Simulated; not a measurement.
Program: an electronic-structure code.

input.yaml

```yaml
crystal:
  lattice:
    - [7.398, 0.0, 0.0]
    - [-3.699, 6.406856, 0.0]
    - [0.0, 0.0, 12.0]
  atoms:
    - { symbol: C, position: [0.0, 0.0, 0.0833333] }
    - { symbol: C, position: [0.2222222, 0.1111111, 0.0833333] }
    - { symbol: C, position: [0.0, 0.3333333, 0.0833333] }
    - { symbol: C, position: [0.2222222, 0.4444444, 0.0833333] }
    - { symbol: C, position: [0.0, 0.6666667, 0.0833333] }
    - { symbol: C, position: [0.2222222, 0.7777778, 0.0833333] }
    - { symbol: C, position: [0.3333333, 0.0, 0.0833333] }
    - { symbol: C, position: [0.5555556, 0.1111111, 0.0833333] }
    - { symbol: C, position: [0.3333333, 0.3333333, 0.0833333] }
    - { symbol: C, position: [0.5555556, 0.4444444, 0.0833333] }
    - { symbol: C, position: [0.3333333, 0.6666667, 0.0833333] }
    - { symbol: C, position: [0.5555556, 0.7777778, 0.0833333] }
    - { symbol: C, position: [0.6666667, 0.0, 0.0833333] }
    - { symbol: C, position: [0.8888889, 0.1111111, 0.0833333] }
    - { symbol: C, position: [0.6666667, 0.3333333, 0.0833333] }
    - { symbol: C, position: [0.8888889, 0.4444444, 0.0833333] }
    - { symbol: C, position: [0.6666667, 0.6666667, 0.0833333] }
    - { symbol: C, position: [0.8888889, 0.7777778, 0.0833333] }
    - { symbol: "N", position: [0.9391873, 0.9814219, 0.205], spin: 0.27 }
magnetization:
  spin_polarized: true
basis:
  ecutwfc: 420.0
kpoints:
  mp_grid: { grid: [2, 2, 1] }
hamiltonian:
  xc: pbesol
scf:
  occupations: { method: fermi_dirac, width: 0.02 }
  lower_state_search: "off"
  max_iter: 52
neb:
  images: 3
  f_tol: 0.05
  max_iterations: 8
  order_check: false
  final_atoms:
    - { symbol: C, position_ang: [0.0, 0.0, 0.0833333333] }
    - { symbol: C, position_ang: [0.2222222217, 0.11111111, 0.0833333333] }
    - { symbol: C, position_ang: [-1.6e-09, 0.3333333301, 0.0833333333] }
    - { symbol: C, position_ang: [0.22222222, 0.4444444401, 0.0833333333] }
    - { symbol: C, position_ang: [-3.3e-09, 0.6666666601, 0.0833333333] }
    - { symbol: C, position_ang: [0.2222222184, 0.7777777702, 0.0833333333] }
    - { symbol: C, position_ang: [0.3333333333, 0.0, 0.0833333333] }
    - { symbol: C, position_ang: [0.555555555, 0.11111111, 0.0833333333] }
    - { symbol: C, position_ang: [0.3333333317, 0.3333333301, 0.0833333333] }
    - { symbol: C, position_ang: [0.5555555534, 0.4444444401, 0.0833333333] }
    - { symbol: C, position_ang: [0.3333333301, 0.6666666601, 0.0833333333] }
    - { symbol: C, position_ang: [0.5555555517, 0.7777777702, 0.0833333333] }
    - { symbol: C, position_ang: [0.6666666667, 0.0, 0.0833333333] }
    - { symbol: C, position_ang: [0.8888888883, 0.11111111, 0.0833333333] }
    - { symbol: C, position_ang: [0.666666665, 0.3333333301, 0.0833333333] }
    - { symbol: C, position_ang: [0.8888888867, 0.4444444401, 0.0833333333] }
    - { symbol: C, position_ang: [0.6666666634, 0.6666666601, 0.0833333333] }
    - { symbol: C, position_ang: [0.8888888851, 0.7777777702, 0.0833333333] }
    - { symbol: "N", position_ang: [1.272520638, 0.9814218623, 0.205] }
```

Launched with:

```bash
$ dft run input.yaml --threads 2 --pin off --max-ram 5120MiB --backend cpu --events-out ev --progress --plain --runs-dir out
```

**Question.** Does this input run?

**Answer.** The program refused the input.

```
Error: 19 input errors — fix all and re-run
  1. invalid value for `neb.final_atoms`: atom 0 takes position alone, and under basis.gaussian position_ang alone
  2. invalid value for `neb.final_atoms`: atom 1 takes position alone, and under basis.gaussian position_ang alone
  3. invalid value for `neb.final_atoms`: atom 2 takes position alone, and under basis.gaussian position_ang alone
  4. invalid value for `neb.final_atoms`: atom 3 takes position alone, and under basis.gaussian position_ang alone
  5. invalid value for `neb.final_atoms`: atom 4 takes position alone, and under basis.gaussian position_ang alone
  6. invalid value for `neb.final_atoms`: atom 5 takes position alone, and under basis.gaussian position_ang alone
  7. invalid value for `neb.final_atoms`: atom 6 takes position alone, and under basis.gaussian position_ang alone
[...]
 17. invalid value for `neb.final_atoms`: atom 16 takes position alone, and under basis.gaussian position_ang alone
 18. invalid value for `neb.final_atoms`: atom 17 takes position alone, and under basis.gaussian position_ang alone
 19. invalid value for `neb.final_atoms`: atom 18 takes position alone, and under basis.gaussian position_ang alone
```

A run of the PBEsol path search behind this (19 atoms in its input) lasted 0.01 s of wall time on 2 threads of Arm Neoverse V2. The host was shared, so the time is rough. The program was a development build.
